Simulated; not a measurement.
```yaml
crystal:
  periodic: [false, false, false]
  atoms:
    - {symbol: C, position_ang: [0.653077, -2.207271, -1.468782]}
    - {symbol: S, position_ang: [0.965425, -1.421368, 0.152737]}
    - {symbol: Hf, position_ang: [-0.752861, 0.250489, -0.146721]}
    - {symbol: Cl, position_ang: [-2.805567, -0.768618, -0.668067]}
    - {symbol: S, position_ang: [-0.096649, 1.726673, -1.932435]}
    - {symbol: C, position_ang: [1.530322, 2.121843, -1.195680]}
    - {symbol: S, position_ang: [-0.810061, 1.495333, 1.905228]}
    - {symbol: C, position_ang: [-1.425988, 0.043650, 2.830716]}
    - {symbol: H, position_ang: [1.607030, -2.319568, -1.982314]}
    - {symbol: H, position_ang: [0.196460, -3.183068, -1.312235]}
    - {symbol: H, position_ang: [-0.003173, -1.615811, -2.114749]}
    - {symbol: H, position_ang: [2.314729, 1.690496, -1.815136]}
    - {symbol: H, position_ang: [1.646675, 1.741394, -0.177126]}
    - {symbol: H, position_ang: [1.628502, 3.206029, -1.165218]}
    - {symbol: H, position_ang: [-0.740361, -0.157613, 3.652197]}
    - {symbol: H, position_ang: [-2.420444, 0.264884, 3.214173]}
    - {symbol: H, position_ang: [-1.487125, -0.867484, 2.223402]}
basis:
  gaussian: {orbitals: def2-SVP}
hamiltonian: {xc: {name: HF}}
correlation: {method: mp2, frozen_orbitals: {C: 0}}
```

```sh
$ dft run in.yaml --threads 4 --pin off --events-out ev --progress --plain --max-ram 66560MiB --backend cpu
```

Output, abridged:

```
Functional definition: HF
Error: "frozen_orbitals" has no count for S
```

(1) Something in this input is off. What?

Results:

(1) Frozen orbitals are typed for one element alone, and the program wants a count for each. The program refused the input.
